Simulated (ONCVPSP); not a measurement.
**Pseudopotential generation for iridium (Ir): ONCV, PBE, scalar-relativistic.**

The input file (ONCVPSP 4.0.1):

```
# ATOM AND REFERENCE CONFIGURATION
# atsym  z   nc   nv     iexc    psfile
  Ir 77.00   10    5        4      upf
#
#   n    l    f
    1    0    2.00
    2    0    2.00
    2    1    6.00
    3    0    2.00
    3    1    6.00
    3    2   10.00
    4    0    2.00
    4    1    6.00
    4    2   10.00
    4    3   14.00
    5    0    2.00
    5    1    6.00
    5    2    7.00
    6    0    1.00
    6    1    1.00
#
# PSEUDOPOTENTIAL AND OPTIMIZATION
# lmax
    2
#
#   l,   rc,      ep,       ncon, nbas, qcut
    0    1.50    0.00    5    8    6.00
    1    1.50    0.00    4    7    8.40
    2    1.90    0.00    3    7    7.70
#
# LOCAL POTENTIAL
# lloc, lpopt,  rc(5),   dvloc0
    4    2    0.95    4.00
#
# VANDERBILT-KLEINMAN-BYLANDER PROJECTORs
# l, nproj, debl
    0    3    2.20
    1    2    3.40
    2    3    0.50
#
# MODEL CORE CHARGE
# icmod, fcfact, rcfact
    0    0.00    0.00
#
# LOG DERIVATIVE ANALYSIS
# epsh1, epsh2, depsh
   -5.00    5.00    0.04
#
# OUTPUT GRID
# rlmax, drl
    6.00    0.01
#
# TEST CONFIGURATIONS
# ncnf
    4
# nvcnf
#   n    l    f
    5
    5    0    2.00
    5    1    6.00
    5    2    7.00
    6    0    2.00
    6    1    0.00
#
    5
    5    0    2.00
    5    1    6.00
    5    2    7.00
    6    0    1.00
    6    1    0.00
#
    5
    5    0    2.00
    5    1    6.00
    5    2    7.00
    6    0    0.00
    6    1    0.00
#
    5
    5    0    2.00
    5    1    6.00
    5    2    5.00
    6    0    0.00
    6    1    0.00
#
```

Command:

```bash
oncvpsp.x < Ir.dat > Ir.out
```

The program printed (shortened: citation, most of the input echo, consistency checks and plot data are left out):

```
ONCVPSP  (Optimized Norm-Conservinng Vanderbilt PSeudopotential)
scalar-relativistic version 4.0.1

#   n    l    f        energy (Ha)
    1    0    2.00    -2.7981184E+03
    2    0    2.00    -4.8953495E+02
    2    1    6.00    -4.2523071E+02
    3    0    2.00    -1.1455234E+02
    3    1    6.00    -9.5753090E+01
    3    2   10.00    -7.5079695E+01
    4    0    2.00    -2.4493040E+01
    4    1    6.00    -1.8328791E+01
    4    2   10.00    -1.0763183E+01
    4    3   14.00    -2.3551174E+00
    5    0    2.00    -3.6711067E+00
    5    1    6.00    -2.0807687E+00
    5    2    7.00    -3.2833728E-01
    6    0    1.00    -2.8051405E-01
    6    1    1.00    -7.7597621E-02

Reference configufation results
  iterations    30
  all-electron total energy (Ha)   -1.78273542D+04

Begin loop to  construct optimized pseudo wave functions
and semi-local pseudopoentials for all angular momenta

   Wellstate for l =  0  n =  7
     eigenvalue =   1.9195
     asymptotic potential =   2.4195
     half-point radius =  2.8555

Calculating optimized projector #   1

 for l=   0

    Fraction of norm inside rc  0.936354
    Optimizing pswf for qcut=   5.99 a_B^-1,  ecut=  17.92 Ha
    Residual kinetic energy error=  1.08D-02 Ha

    Energy error per electron        Cutoff
         Ha          eV             Ha
         0.01000     0.27211       18.46
         0.00100     0.02721       63.76
         0.00010     0.00272       76.76
         0.00001     0.00027       86.10

Calculating optimized projector #   2

 for l=   0

    Fraction of norm inside rc  0.059028
    Optimizing pswf for qcut=   5.99 a_B^-1,  ecut=  17.92 Ha
    Residual kinetic energy error=  3.63D-03 Ha

    Energy error per electron        Cutoff
         Ha          eV             Ha
         0.01000     0.27211       14.71
         0.00100     0.02721       30.15
         0.00010     0.00272       70.52
         0.00001     0.00027       86.29

Calculating optimized projector #   3

 for l=   0

    Fraction of norm inside rc  0.093184
    Optimizing pswf for qcut=   5.99 a_B^-1,  ecut=  17.92 Ha
    Residual kinetic energy error=  1.04D-02 Ha

    Energy error per electron        Cutoff
         Ha          eV             Ha
         0.01000     0.27211       18.06
         0.00100     0.02721       38.04
         0.00010     0.00272       73.19
         0.00001     0.00027       88.60

Calculating optimized projector #   1

 for l=   1

    Fraction of norm inside rc  0.839766
    Optimizing pswf for qcut=   8.41 a_B^-1,  ecut=  35.36 Ha
    Residual kinetic energy error=  1.77D-05 Ha

    Energy error per electron        Cutoff
         Ha          eV             Ha
         0.01000     0.27211       18.66
         0.00100     0.02721       26.69
         0.00010     0.00272       31.78
         0.00001     0.00027       43.69

Calculating optimized projector #   2

 for l=   1

    Fraction of norm inside rc  0.022754
    Optimizing pswf for qcut=   8.41 a_B^-1,  ecut=  35.36 Ha
    Residual kinetic energy error=  4.21D-06 Ha

    Energy error per electron        Cutoff
         Ha          eV             Ha
         0.01000     0.27211        7.31
         0.00100     0.02721       19.20
         0.00010     0.00272       28.06
         0.00001     0.00027       33.52

   Wellstate for l =  2  n =  6
     eigenvalue =   0.1717
     asymptotic potential =   0.6717
     half-point radius =  8.8305

   Wellstate for l =  2  n =  7
     eigenvalue =   0.6717
     asymptotic potential =   1.1717
     half-point radius =  7.2010

Calculating optimized projector #   1

 for l=   2

    Fraction of norm inside rc  0.690684
    Optimizing pswf for qcut=   7.69 a_B^-1,  ecut=  29.60 Ha
    Residual kinetic energy error=  6.74D-08 Ha

    Energy error per electron        Cutoff
         Ha          eV             Ha
         0.01000     0.27211       14.01
         0.00100     0.02721       18.30
         0.00010     0.00272       21.71
         0.00001     0.00027       24.77

Calculating optimized projector #   2

 for l=   2

    Fraction of norm inside rc  0.051888
    Optimizing pswf for qcut=   7.69 a_B^-1,  ecut=  29.60 Ha
    Residual kinetic energy error=  9.66D-09 Ha

    Energy error per electron        Cutoff
         Ha          eV             Ha
         0.01000     0.27211        9.72
         0.00100     0.02721       14.60
         0.00010     0.00272       18.79
         0.00001     0.00027       22.19

Calculating optimized projector #   3

 for l=   2

    Fraction of norm inside rc  0.060612
    Optimizing pswf for qcut=   7.69 a_B^-1,  ecut=  29.60 Ha
    Residual kinetic energy error=  2.08D-08 Ha

    Energy error per electron        Cutoff
         Ha          eV             Ha
         0.01000     0.27211       11.14
         0.00100     0.02721       15.88
         0.00010     0.00272       19.89
         0.00001     0.00027       23.19

Construct Vanderbilt / Kleinmman-Bylander projectors

B matrix Hermiticity error, ll=   0
   1   2    5.7390E-04
   1   3   -1.0783E-03
   2   3    1.5316E-04

  Orthonormal projector coefficients  6.6588E+01  1.1290E+01  3.2781E+00

B matrix Hermiticity error, ll=   1
   1   2    1.8357E-04

  Orthonormal projector coefficients  7.5319E+00  1.9363E+00

B matrix Hermiticity error, ll=   2
   1   2    3.1927E-05
   1   3   -7.8359E-05
   2   3    1.2846E-05

  Orthonormal projector coefficients  4.0503E+00  1.2304E+00  4.0964E-02

Pseudoatom total energy -104.943992

Diagnostic tests using Vanderbilt-Kleinman-Bylander pseudopotentials
  1 or more projectors used as specified by nproj input data

   l    rcore       rmatch      e in        delta e   norm test  slope test

   0   1.5042134   1.5498846  -3.6711067   0.0000057   1.0002691   1.0002612
   0   1.5042134   1.5498846  -0.2805141   0.0000084   1.0000637   1.0000522
   0   1.5042134   1.5498846   1.9194860   0.0000931   1.0004157   1.0004157

   1   1.5042134   1.5498846  -2.0807687  -0.0000062   1.0001937   1.0002093
   1   1.5042134   1.5498846  -0.0775976   0.0000039   1.0000841   1.0000722

   2   1.9108592   1.9688771  -0.3283373  -0.0000016   1.0000959   1.0001054
   2   1.9108592   1.9688771   0.1716627   0.0000030   1.0001935   1.0001935
   2   1.9108592   1.9688771   0.6716627   0.0000088   1.0002525   1.0002525

 Testing for bound ghosts
   n   l    E NL Schr. Eq   E Basis Diag.   E Cutoff

   1   0       -3.671101       -3.671098    155.03
   2   0       -0.280506       -0.215200    155.03

   2   1       -2.080775       -2.080739     98.73
   3   1       -0.077594        0.116028     98.73

   3   2       -0.328339       -0.327342     94.39

 Testing for highly-localized positive-energy ghosts
       l    <radius>/rc     E Basis Diag.   E Cutoff

       0        0.409070       31.670064    155.03  WARNING - GHOST(+)

       0        0.920824      116.513664    155.03  WARNING - GHOST(+)

Test configuration 0

   n   l     f        eae           eps        diff
   1   0  2.0000-2798.11844916
   2   0  2.0000 -489.53495292
   2   1  6.0000 -425.23071410
   3   0  2.0000 -114.55234372
   3   1  6.0000  -95.75309037
   3   2 10.0000  -75.07969452
   4   0  2.0000  -24.49303983
   4   1  6.0000  -18.32879143
   4   2 10.0000  -10.76318259
   4   3 14.0000   -2.35511737
   5   0  2.0000   -3.67110672   -3.67110104    5.68D-06
   5   1  6.0000   -2.08076871   -2.08077488   -6.17D-06
   5   2  7.0000   -0.32833728   -0.32833887   -1.59D-06
   6   0  1.0000   -0.28051405   -0.28050562    8.43D-06
   6   1  1.0000   -0.07759762   -0.07759373    3.89D-06

    Total energies and differences
      AE_ref= -1.78273542D+04  AE_tst= -1.78273542D+04  dif=  0.00D+00
      PS_ref= -1.04943992D+02  PS_tst= -1.04943992D+02  dif= -4.26D-14
      PSP excitation error=  4.26D-14

Test configuration 1

   n   l     f        eae           eps        diff
   1   0  2.0000-2798.04809588
   2   0  2.0000 -489.46589911
   2   1  6.0000 -425.16167727
   3   0  2.0000 -114.48286607
   3   1  6.0000  -95.68361679
   3   2 10.0000  -75.01033426
   4   0  2.0000  -24.42333224
   4   1  6.0000  -18.25911217
   4   2 10.0000  -10.69358011
   4   3 14.0000   -2.28550074
   5   0  2.0000   -3.60091853   -3.60057853    3.40D-04
   5   1  6.0000   -2.01014307   -2.00997491    1.68D-04
   5   2  7.0000   -0.26266829   -0.26271181   -4.35D-05
   6   0  2.0000   -0.23267220   -0.23265388    1.83D-05

    Total energies and differences
      AE_ref= -1.78273542D+04  AE_tst= -1.78275495D+04  dif= -1.95D-01
      PS_ref= -1.04943992D+02  PS_tst= -1.05139395D+02  dif= -1.95D-01
      PSP excitation error=  5.25D-05

Test configuration 2

   n   l     f        eae           eps        diff
   1   0  2.0000-2798.35470907
   2   0  2.0000 -489.77016094
   2   1  6.0000 -425.46599407
   3   0  2.0000 -114.78754322
   3   1  6.0000  -95.98829847
   3   2 10.0000  -75.31483082
   4   0  2.0000  -24.72827796
   4   1  6.0000  -18.56402584
   4   2 10.0000  -10.99838306
   4   3 14.0000   -2.59031417
   5   0  2.0000   -3.90655020   -3.90666490   -1.15D-04
   5   1  6.0000   -2.31690693   -2.31692551   -1.86D-05
   5   2  7.0000   -0.56312981   -0.56310848    2.13D-05
   6   0  1.0000   -0.49856597   -0.49855553    1.04D-05

    Total energies and differences
      AE_ref= -1.78273542D+04  AE_tst= -1.78271865D+04  dif=  1.68D-01
      PS_ref= -1.04943992D+02  PS_tst= -1.04776198D+02  dif=  1.68D-01
      PSP excitation error= -6.83D-05

Test configuration 3

   n   l     f        eae           eps        diff
   1   0  2.0000-2798.70196854
   2   0  2.0000 -490.11424978
   2   1  6.0000 -425.81016652
   3   0  2.0000 -115.13187023
   3   1  6.0000  -96.33263159
   3   2 10.0000  -75.65896240
   4   0  2.0000  -25.07279106
   4   1  6.0000  -18.90848291
   4   2 10.0000  -11.34267453
   4   3 14.0000   -2.93449682
   5   0  2.0000   -4.25079574   -4.25158261   -7.87D-04
   5   1  6.0000   -2.66153524   -2.66185469   -3.19D-04
   5   2  7.0000   -0.89701874   -0.89688236    1.36D-04

    Total energies and differences
      AE_ref= -1.78273542D+04  AE_tst= -1.78265445D+04  dif=  8.10D-01
      PS_ref= -1.04943992D+02  PS_tst= -1.04134031D+02  dif=  8.10D-01
      PSP excitation error= -2.64D-04

Test configuration 4

psatom: WARNING lschvkbb convergence error n,l,iter=   3   1   3
ea(ii),et,emin,emax -7.759373E-02 -8.535310E-02 -8.535310E-02 -8.535310E-02
run_config: WARNING for fully non-local PS atom, stg. 1
 WARNING no output for configuration 5
```

The run took about 5.1 s on one core of a shared server CPU.
